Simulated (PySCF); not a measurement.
HFSeZn, singlet, at a GFN2-xTB geometry (such geometries of metal compounds can be far from the true shape); PBE0/6-31G, IEF-PCM(dimethylsulfoxide) (PySCF).

Here is a job for PySCF.
```python
from pyscf import gto, scf, dft, solvent

mol = gto.M(
    atom='''
Zn    0.87618509   -0.21829903    0.36829765
F     1.30075578   -1.87069444    0.21639013
Se   -1.08820505    0.62834102   -0.38111328
H    -0.99338304    2.02162599   -0.03858938
''',
    basis='6-31g',
    verbose=4,
)

mf = dft.RKS(mol)
mf.xc = 'pbe0'
mf = mf.PCM()
mf.with_solvent.method = 'IEF-PCM'
mf.with_solvent.eps = 46.826
mf.with_solvent.vdw_scale = 1.1
mf.kernel()
mf.analyze()
```

Output, abridged:

```
PySCF version 2.14.0

[INPUT] verbose = 4
[INPUT] num. atoms = 4
[INPUT] num. electrons = 74
[INPUT] charge = 0
[INPUT] spin (= nelec alpha-beta = 2S) = 0
[INPUT] symmetry False subgroup None
[INPUT] Mole.unit = angstrom
[INPUT] Symbol           X                Y                Z      unit          X                Y                Z       unit  Magmom
[...]
nuclear repulsion = 386.666669674624
number of shells = 29
number of NR pGTOs = 206
number of NR cGTOs = 65
basis = 6-31g
ecp = {}

******** <class 'pyscf.solvent._attach_solvent.PCMRKS'> ********
method = PCMRKS
initial guess = minao
damping factor = 0
level_shift factor = 0
DIIS = <class 'pyscf.scf.diis.CDIIS'>
diis_start_cycle = 1
diis_space = 8
diis_damp = 0
SCF conv_tol = 1e-09
SCF conv_tol_grad = None
SCF max_cycles = 50
direct_scf = True
direct_scf_tol = 1e-13
XC library pyscf.dft.libxc version 7.1.2
    S. Lehtola, C. Steigemann, M. J. T. Oliveira, and M. A. L. Marques,  SoftwareX 7, 1–5 (2018)
XC functionals = pbe0
    C. Adamo and V. Barone,  J. Chem. Phys. 110, 6158 (1999)
    M. Ernzerhof and G. E. Scuseria,  J. Chem. Phys. 110, 5029 (1999)
radial grids:
    Treutler-Ahlrichs [JCP 102, 346 (1995); DOI:10.1063/1.469408] (M4) radial grids

becke partition: Becke, JCP 88, 2547 (1988); DOI:10.1063/1.454033
pruning grids: <function nwchem_prune>
grids dens level: 3
symmetrized grids: False
atomic radii adjust function: <function treutler_atomic_radii_adjust>
small_rho_cutoff = 0
******** <class 'pyscf.solvent.pcm.PCM'> (In testing) ********

WARN: PCM is an experimental feature. It is still in testing.
Features and APIs may be changed in the future.

lebedev_order = 29 (302 grids per sphere)
eps = 46.826
frozen = False
Set gradient conv threshold to 3.16228e-05
Initial guess from minao.
tot grids = 65136
PCM E_diel = -0.00923599755288902
Solvent Energy = -0.00923599755288902
init E= -4278.96005462987
[...]
PCM E_diel = -0.103068507223896
Solvent Energy = -0.103068507223896
cycle= 1 E= -4280.05219710351  delta_E= -1.09  |g|= 0.721  |ddm|= 1.99
[...]
PCM E_diel = -0.049925216774143
Solvent Energy = -0.049925216774143
cycle= 2 E= -4279.9064991273  delta_E= 0.146  |g|= 1.21  |ddm|= 1.59
[...]
PCM E_diel = -0.081493880456797
Solvent Energy = -0.081493880456797
cycle= 3 E= -4280.14230175222  delta_E= -0.236  |g|= 0.0938  |ddm|= 0.95
[...]
PCM E_diel = -0.0840383944109362
Solvent Energy = -0.0840383944109362
cycle= 4 E= -4280.14403745829  delta_E= -0.00174  |g|= 0.0298  |ddm|= 0.143
[...]
PCM E_diel = -0.08413439646504
Solvent Energy = -0.08413439646504
cycle= 5 E= -4280.14415204477  delta_E= -0.000115  |g|= 0.00594  |ddm|= 0.0287
[...]
PCM E_diel = -0.0841241334796986
Solvent Energy = -0.0841241334796986
cycle= 6 E= -4280.14415880001  delta_E= -6.76e-06  |g|= 0.0021  |ddm|= 0.00777
[...]
PCM E_diel = -0.0841608458692395
Solvent Energy = -0.0841608458692395
cycle= 7 E= -4280.14415944435  delta_E= -6.44e-07  |g|= 0.000406  |ddm|= 0.00241
[...]
PCM E_diel = -0.0842146676138182
Solvent Energy = -0.0842146676138182
cycle= 8 E= -4280.14415951872  delta_E= -7.44e-08  |g|= 6.51e-05  |ddm|= 0.000965
[...]
PCM E_diel = -0.0842219960220434
Solvent Energy = -0.0842219960220434
cycle= 9 E= -4280.14415952118  delta_E= -2.45e-09  |g|= 1.07e-05  |ddm|= 0.000225
[...]
PCM E_diel = -0.0842227044204745
Solvent Energy = -0.0842227044204745
cycle= 10 E= -4280.14415952123  delta_E= -5e-11  |g|= 9.06e-07  |ddm|= 2.15e-05
[...]
PCM E_diel = -0.0842227247267702
Solvent Energy = -0.0842227247267702
Extra cycle  E= -4280.14415952123  delta_E= -4.55e-12  |g|= 7.21e-07  |ddm|= 2.44e-06
converged SCF energy = -4280.14415952123
**** SCF Summaries ****
Total Energy =                       -4280.144159521233632
Nuclear Repulsion Energy =             386.666669674624359
One-electron Energy =                -6738.609682359517137
Two-electron Energy =                 2071.883075888385974
Two-electron Coulomb Energy =         2240.683336205654086
DFT Exchange-Correlation Energy =     -168.800260317268169
HOMO-LUMO gap [eV] =                     6.064218471417017
**** MO energy ****
[...]
 ** Mulliken pop on meta-lowdin orthogonal AOs  **
 ** Mulliken pop  **
 ** Mulliken atomic charges  **
charge of    0Zn =      1.41073
charge of    1F =     -0.76363
charge of    2Se =     -0.72883
charge of    3H =      0.08173
Dipole moment(X, Y, Z, Debye):  4.41910,  4.45707,  3.04464
```
